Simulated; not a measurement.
Reactions of C₄H₇Al, SMILES `C#[C][AlH][CH2]C`.

Calculated with an electronic-structure code (gas phase, PBE0-D4/def2-TZVP geometries, no zero-point term in ΔE). CCSD(T)/CBS adds triple-zeta CCSD(T) − MP2 to the extrapolated MP2 energy (def2 sets, frozen cores). This one scheme is used for every species. DFT in def2-TZVPP. Triplets are unrestricted, without spin–orbit coupling. One conformer a species, not always the lowest.

```json
{"reaction": "`C#[C][AlH][CH2]C` + CH₃NH₂ → `C#CNC` + `C[CH2][AlH2]`", "ωB97M-V (kJ/mol)": "109", "HF/CBS(def2) (kJ/mol)": "111", "CCSD(T)/CBS(def2) (kJ/mol)": "120"}
{"reaction": "`C#[C][AlH][CH2]C` + `[NH2][Al]([Cl])[Cl]` → `C#[C][AlH][NH2]` + `C[CH2][Al]([Cl])[Cl]`", "ωB97M-V (kJ/mol)": "-15", "HF/CBS(def2) (kJ/mol)": "-10", "CCSD(T)/CBS(def2) (kJ/mol)": "-14"}
{"reaction": "`C#[C][AlH][CH2]C` + `O[SiH3]` → `C[CH2][AlH][O][SiH3]` + `C#C`", "ωB97M-V (kJ/mol)": "-101", "HF/CBS(def2) (kJ/mol)": "-110", "CCSD(T)/CBS(def2) (kJ/mol)": "-101"}
{"reaction": "`C#[C][AlH][CH2]C` → `C#[C][AlH][CH3]` + `[CH2]` (triplet)", "ωB97M-V (kJ/mol)": "420", "HF/CBS(def2) (kJ/mol)": "271", "CCSD(T)/CBS(def2) (kJ/mol)": "418"}
{"reaction": "`C#[C][AlH][CH2]C` + `CO[SiH3]` → `CCCO[SiH3]` + `C#[C][AlH2]`", "ωB97M-V (kJ/mol)": "17", "HF/CBS(def2) (kJ/mol)": "7", "CCSD(T)/CBS(def2) (kJ/mol)": "15"}
```

Largest T1 diagnostic: 0.013, for `C#C`.

Wall-clock times of runs on species here (3 to 15 atoms): PBE0-D4/def2-TZVPP single point (15 runs), 0.4 to 3.8 s each; PBE0-D4/def2-TZVP vibrational analysis (13 runs), 1.9 s to 3.3 min each. They ran on 2 to 4 threads of various AMD EPYC, Arm Neoverse and Intel Xeon processors (where recorded). Some hosts were shared, and the program was a development build.
